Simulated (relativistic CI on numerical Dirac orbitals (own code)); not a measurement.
## Electric-dipole lines of Fr XL

Computed by Dirac-Coulomb-Breit CI, KLI orbitals optimised for each configuration, QED by a radiative potential, unscaled Slater integrals (own radial code, finite nucleus).

Configuration list (outside the closed core [Ar] 3d10): 4s2.4p6.4d10.4f2, 4s2.4p6.4d9.4f3, 4s2.4p6.4d10.4f.5s, 4s2.4p5.4d10.4f3, 4s2.4p6.4d10.4f.5p, 4s2.4p6.4d10.5s2, 4s.4p6.4d10.4f3, 4s2.4p6.4d10.5s.5p, 4s2.4p6.4d10.4f.5d, 4s2.4p6.4d9.4f2.5s, 4s2.4p6.4d10.5p2, 4s2.4p6.4d10.5s.5d, 4s2.4p6.4d9.4f.5s2, 4s2.4p6.4d10.4f.5f, 4s2.4p6.4d9.4f2.5p, 4s2.4p6.4d10.5p.5d. Levels of other configurations are missing.

```tsv
λ vac (Å)	Lower	Upper	A (s⁻¹)	E lower (cm⁻¹)	E upper (cm⁻¹)
41.212	4s2.4p6.4d10.4f2 3H_4 [1]	4s2.4p6.4d9.4f3 3D°_3 [159]	9.04e+10	0	2426492
41.501	4s2.4p6.4d10.4f2 3H_5 [3]	4s2.4p6.4d9.4f3 1G°_4 [200]	1.01e+11	80269	2489844
41.623	4s2.4p6.4d10.4f2 3H_5 [3]	4s2.4p6.4d9.4f3 3G°_4 [194]	6.79e+10	80269	2482777
41.673	4s2.4p6.4d10.4f2 3H_4 [1]	4s2.4p6.4d9.4f3 3I°_5 [141]	3.60e+11	0	2399620
41.752	4s2.4p6.4d10.4f2 3F_2 [2]	4s2.4p6.4d9.4f3 3D°_3 [159]	1.04e+11	31392	2426492
41.837	4s2.4p6.4d10.4f2 3F_3 [5]	4s2.4p6.4d9.4f3 1G°_4 [200]	8.12e+10	99592	2489844
41.846	4s2.4p6.4d10.4f2 3F_3 [5]	4s2.4p6.4d9.4f3 3F°_3 [199]	1.28e+11	99592	2489316
41.927	4s2.4p6.4d10.4f2 3H_5 [3]	4s2.4p6.4d9.4f3 3H°_6 [185]	6.10e+10	80269	2465367
41.944	4s2.4p6.4d10.4f2 3F_2 [2]	4s2.4p6.4d9.4f3 3F°_2 [152]	1.19e+11	31392	2415500
41.981	4s2.4p6.4d10.4f2 1G_4 [4]	4s2.4p6.4d9.4f3 3F°_3 [191]	6.69e+10	97847	2479899
41.988	4s2.4p6.4d10.4f2 3H_5 [3]	4s2.4p6.4d9.4f3 3H°_5 [181]	4.79e+10	80269	2461927
42.115	4s2.4p6.4d10.4f2 3H_5 [3]	4s2.4p6.4d9.4f3 3K°_6 [177]	6.70e+10	80269	2454723
42.122	4s2.4p6.4d10.4f2 1G_4 [4]	4s2.4p6.4d9.4f3 3F°_4 [189]	5.27e+10	97847	2471900
42.132	4s2.4p6.4d10.4f2 1G_4 [4]	4s2.4p6.4d9.4f3 3G°_5 [188]	8.53e+10	97847	2471332
42.209	4s2.4p6.4d10.4f2 3H_5 [3]	4s2.4p6.4d9.4f3 3I°_6 [175]	3.90e+10	80269	2449441
42.236	4s2.4p6.4d10.4f2 1G_4 [4]	4s2.4p6.4d9.4f3 3F°_3 [186]	7.04e+10	97847	2465520
42.247	4s2.4p6.4d10.4f2 3H_5 [3]	4s2.4p6.4d9.4f3 3G°_5 [173]	4.77e+10	80269	2447325
42.288	4s2.4p6.4d10.4f2 3H_5 [3]	4s2.4p6.4d9.4f3 5L°_6 [170]	5.61e+10	80269	2444985
42.300	4s2.4p6.4d10.4f2 1G_4 [4]	4s2.4p6.4d9.4f3 3H°_5 [181]	6.17e+10	97847	2461927
42.337	4s2.4p6.4d10.4f2 3H_4 [1]	4s2.4p6.4d9.4f3 3F°_3 [116]	5.92e+10	0	2361987
42.416	4s2.4p6.4d10.4f2 1G_4 [4]	4s2.4p6.4d9.4f3 3G°_4 [178]	7.70e+10	97847	2455450
42.499	4s2.4p6.4d10.4f2 3H_4 [1]	4s2.4p6.4d9.4f3 3H°_4 [109]	1.55e+11	0	2352993
42.502	4s2.4p6.4d10.4f2 3H_6 [7]	4s2.4p6.4d9.4f3 3I°_7 [196]	5.10e+10	131059	2483867
42.573	4s2.4p6.4d10.4f2 3F_3 [5]	4s2.4p6.4d9.4f3 5F°_2 [174]	1.36e+11	99592	2448516
42.718	4s2.4p6.4d10.4f2 3H_6 [7]	4s2.4p6.4d9.4f3 3H°_6 [190]	1.63e+11	131059	2472007
42.720	4s2.4p6.4d10.4f2 3F_2 [2]	4s2.4p6.4d9.4f3 3D°_1 [125]	1.30e+11	31392	2372236
42.869	4s2.4p6.4d10.4f2 3H_6 [7]	4s2.4p6.4d9.4f3 3I°_7 [183]	6.47e+10	131059	2463769
42.887	4s2.4p6.4d10.4f2 3H_5 [3]	4s2.4p6.4d9.4f3 3H°_6 [151]	9.54e+10	80269	2412000
43.680	4s2.4p6.4d10.4f2 1I_6 [11]	4s2.4p6.4d9.4f3 3I°_7 [196]	5.52e+10	194470	2483867
44.066	4s2.4p6.4d10.4f2 1I_6 [11]	4s2.4p6.4d9.4f3 3I°_7 [183]	5.31e+10	194470	2463769
```

Terms are leading LS components. Brackets give the number of a level in order of energy, since labels repeat. The list gives strong lines, with weight on those to low levels, without lines whose two gauges differ by over a factor of 2.5, among the lowest 200 of 1671 levels, so that lines to higher ones, which can be the strongest, are missing. Levels whose partners in the same complex of configurations lie outside the list can be far off, and so can their lines. Rates are taken at the computed energies, electric ones in the length gauge.

At this charge energies of transitions that change n are usually good to better than 1 %, and those within a shell (Δn = 0) to a few per cent. Terms inside the open d or f shell come out 10 to 20 % too wide with unscaled integrals.

LS names give the leading component of a level, which can be under half, so a name can repeat, a term be missing and a line seem to break the LS rules.

Timing: the calculation behind this took 1.8 s (wall time) on one thread (processor not recorded).
